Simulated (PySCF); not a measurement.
CH3CdFS, singlet, geometry from GFN2-xTB (such geometries of metal compounds can be far from the true shape) (core potentials on Cd).

Here is a job for PySCF.
```python
from pyscf import gto, scf

mol = gto.Mole()
mol.atom = '''
    Cd   -0.44806731    0.16738176    0.64297214
    F    -1.40488734    0.97663133   -0.91864523
    S     1.49413471   -0.86276799   -0.24435546
    C     1.15454970   -0.36406498   -1.96567938
    H     0.20428211   -0.78565173   -2.29163257
    H     1.96654581   -0.77252425   -2.55916192
    H     1.14693557    0.72284739   -2.04029722
'''
mol.basis = 'def2-svpd'
mol.ecp = {'Cd': 'def2-svpd'}
mol.verbose = 4
mol.max_memory = 1800
mol.build()

mf = scf.RHF(mol)
mf = mf.density_fit(auxbasis='def2-universal-jkfit')
mf.kernel()
```

Problem. What does this run give for the number of basis functions, Mulliken (on the basis functions themselves) charges in atom order, nuclear repulsion energy, HOMO-LUMO gap, total energy?

Solution. 
The number of basis functions comes out as 128 and the Mulliken (on the basis functions themselves) charges in atom order comes out as Cd1 1.28, F2 -0.87, S3 -0.73, C4 0.04, H5 0.13, H6 0.03, H7 0.12. The nuclear repulsion energy comes out as 232.4257 Eh and the HOMO-LUMO gap is 8.15 eV. The total energy comes out as -703.1951 Eh.
